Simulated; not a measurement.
Lu55+, configuration [Ne] 3p4 3d2 (not the ground configuration). Calculated with a radial shooting solver on a logarithmic mesh with Libxc functionals: scalar-relativistic Kohn-Sham, r2SCAN, spin-polarised, spherical densities, finite nucleus; open shells are filled with parallel spins first (spin-orbit coupling, left out, can overturn this in heavy ions); meta-GGA in the generalised Kohn-Sham scheme; Fermi nuclear charge, rms radius 5.37 fm.

Local quantities along the radius. ELF = 1/(1 + alpha^2) is the electron localisation function; alpha = (tau - tau_W)/tau_unif compares the Pauli kinetic energy density with that of the uniform gas (summed over spins); s = |grad rho|/(2 (3 pi^2)^(1/3) rho^(4/3)) is the reduced gradient. tau is taken from the large components.

r (bohr),ELF,alpha,s
0.001088,0.999,0.02346,0.8405
0.001351,0.999,0.02448,0.7605
0.001676,0.999,0.02600,0.6976
0.002081,0.999,0.02822,0.6494
0.002582,0.999,0.03141,0.6141
0.003205,0.999,0.03603,0.5905
0.003977,0.998,0.04281,0.5777
0.004936,0.997,0.05305,0.5754
0.006127,0.995,0.06908,0.5837
0.007604,0.991,0.09538,0.6029
0.009437,0.981,0.1408,0.6331
0.01171,0.953,0.2233,0.6724
0.01454,0.875,0.3783,0.7127
0.01804,0.697,0.6601,0.7310
0.02239,0.464,1.076,0.6821
0.02779,0.343,1.383,0.5369
0.03449,0.396,1.236,0.3736
0.0428,0.580,0.8517,0.3132
0.05312,0.742,0.5900,0.3658
0.06593,0.791,0.5141,0.4871
0.08183,0.699,0.6567,0.6421
0.1016,0.423,1.168,0.7360
0.126,0.281,1.599,0.5973
0.1564,0.429,1.153,0.4716
0.1942,0.622,0.7790,0.6563
0.241,0.619,0.7844,1.133
0.2991,0.399,1.226,2.140
0.3712,0.101,2.980,4.649
0.4606,0.007,11.92,12.38
0.5717,0.000,86.60,43.08

On this mesh the ELF has minima near r = 0.028, 0.13 bohr, which separate the shells, and maxima near 0.066 (0.79), 0.22 (0.65).

The run behind this took 0.16 s on one thread of Arm Neoverse N1. The host was shared with other jobs.
